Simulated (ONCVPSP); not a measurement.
# What one change does to a pseudopotential (californium, ONCV)

* Element: californium
* Generator: ONCVPSP 4.0.1
* Type: optimised norm-conserving Vanderbilt (ONCV)
* Functional: LDA (Perdew-Wang 92)
* Relativity: scalar-relativistic
* Frozen core: [Xe] 4f14 5d10
* Valence charge: 20
* Reference configuration: 5f10 6s2 6p6 (charge +2)
* Partial waves: 6s: rc 1.35 bohr, ncon 3, nbas 6, qcut 5.1 1/bohr, 2 projectors, debl 1 Ha; 6p: rc 1.65 bohr, ncon 4, nbas 7, qcut 5.8 1/bohr, 3 projectors, debl 0.4 Ha; d scattering state at 0.41 Ha: rc 1.40 bohr, ncon 3, nbas 7, qcut 6.4 1/bohr, 2 projectors, debl 2.2 Ha; 5f: rc 1.40 bohr, ncon 4, nbas 9, qcut 14.8 1/bohr, 2 projectors, debl 0.8 Ha
* Local potential: polynomial inside 0.90 bohr (lpopt 5, dvloc0 6 Ha)
* Core correction: Teter function, fcfact 2.5, rcfact 1.3

In the s channel the program set the typed energies aside and used -2.611, 0.250 Ha. In the p channel the program set the typed energies aside and used -1.424, 0.250, 0.650 Ha.

Change: all radii but the core radius scaled by about 1.27 (s 1.72, p 2.10, d 1.78, f 1.78 bohr); local potential polynomial inside 1.14 bohr (lpopt 5, dvloc0 6 Ha). In the s channel the program set the typed energies aside and used -2.611, 0.250 Ha. In the p channel the program set the typed energies aside and used -1.424, 0.250, 0.650 Ha. In the d channel the program set the typed energies aside and used 0.050, 2.250 Ha.

Cutoffs: the cutoffs (Ha) at which the residual kinetic energy of the hardest occupied pseudo-wave falls to 1 and 0.1 mHa per electron; they do not see the model core or the augmentation charge, which bear on the density cutoff. Errors are all-electron minus pseudo energies relative to the spin-unpolarised reference configuration.

Q: How do hardness, ghosts and transferability respond?

A: The potential gets neither clearly harder nor softer (70 Ha and 80 Ha → 70 Ha and 79 Ha); the bound ghosts move from d, p, s to s; the lowest positive-energy flag moves from d at 116.0 eV to f at 2.8 eV; of the 4 tests that both files solve, the error grows in 1 and shrinks in 0 by more than 15 % and 0.3 meV (median size 11.7 → 10.7 meV).

```tsv
quantity	base	changed
cutoff, loose	70 Ha	70 Ha
cutoff, tight	80 Ha	79 Ha
loose cutoff by channel	s 46 Ha, p 17 Ha, f 70 Ha	s 13 Ha, p 12 Ha, f 70 Ha
bound ghosts	s, d, p	s
GHOST(+) flags under 300 eV	d at 116.0 eV	f at 2.8 eV, d at 168.2 eV, p at 208.4 eV
error for 5f10 6s2 6p6 7s2, meV [ΔE -19.44 eV]	+14	+13
error for 5f10 6s2 6p6 7s1, meV [ΔE -12.59 eV]	+9.1	+8.2
error for 5f9 6s2 6p6, meV [ΔE 25.75 eV]	+14	+61
error for 5f10 6s2 6p6 7p1, meV [ΔE -8.13 eV]	+6.0	+6.2
rms error of d²Exc/dni dnj with the model core, mHa	3.40	3.38
```

 A true bound ghost makes a file unfit for plane-wave use even where its test errors are small: the radial tests pick states by their node count and pass the ghost by.

Of two timed runs behind this, the shorter took 5.6 s of wall time and the longer 5.8 s, on one thread (processor not recorded).
